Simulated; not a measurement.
Input:

```yaml
crystal:
  periodic: [false, false, false]
  atoms:
    - { symbol: Al, position_ang: [-0.01444, 0.101625, 0.09398] }
    - { symbol: C, position_ang: [-0.03555, 0.136244, 2.064769] }
    - { symbol: H, position_ang: [-0.970614, -0.208303, 2.509133] }
    - { symbol: H, position_ang: [0.791514, -0.421302, 2.509132] }
    - { symbol: H, position_ang: [0.096187, 1.159182, 2.42087] }
    - { symbol: H, position_ang: [1.40276, 0.153604, -0.617719] }
    - { symbol: C, position_ang: [-1.678961, 0.17409, -0.931257] }
    - { symbol: H, position_ang: [-2.230506, -0.758312, -0.804287] }
    - { symbol: H, position_ang: [-2.342631, 0.97316, -0.599952] }
    - { symbol: H, position_ang: [-1.513668, 0.306926, -1.998313] }
    - { symbol: F, position_ang: [-0.171878, -2.618802, 1.025653] }
    - { symbol: H, position_ang: [-0.198314, -2.157812, 1.82749] }
basis:
  gaussian: { orbitals: "6-31G*" }
hamiltonian:
  xc: { name: BHLYP }
relax:
  f_tol: 0.03
  max_steps: 50
```

Command:

```bash
$ dft run input.yaml --threads 1 --pin off --max-ram 2048MiB --backend cpu --events-out ev --progress --plain --runs-dir out
```

Hardware: 1 thread of Arm Neoverse V2, with other jobs on the host.

Q: Roughly how long does this run take, and how much memory?

A: 94 s, with a peak of 0.15 GiB, for 25 ionic steps.
